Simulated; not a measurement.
No4+, 98 electrons, occupied as [Xe] 4f14 5d10 5f12 6s1.75 6p6 6d0.25 (fractional occupations, a model configuration). Calculated with a radial shooting solver on a logarithmic mesh with Libxc functionals: non-relativistic Kohn-Sham, PBE, spin-polarised, spherical densities, point nucleus; open shells are filled with parallel spins first (spin-orbit coupling, left out, can overturn this in heavy ions); relativity is left out, which matters for an element this heavy.

X-ray form factor f0, the Fourier transform of the density (f0(0) = 98):

sin(theta)/lambda (1/angstrom),f0 (electrons)
0.05,97.154
0.1,94.747
0.15,91.120
0.2,86.722
0.25,81.986
0.3,77.256
0.4,68.565
0.5,61.251
0.6,55.152
0.8,45.658
1,38.856
1.25,32.699
1.5,27.737
2,19.780

Run time: the calculation behind this needed 0.29 s of wall time on one thread (processor not recorded).
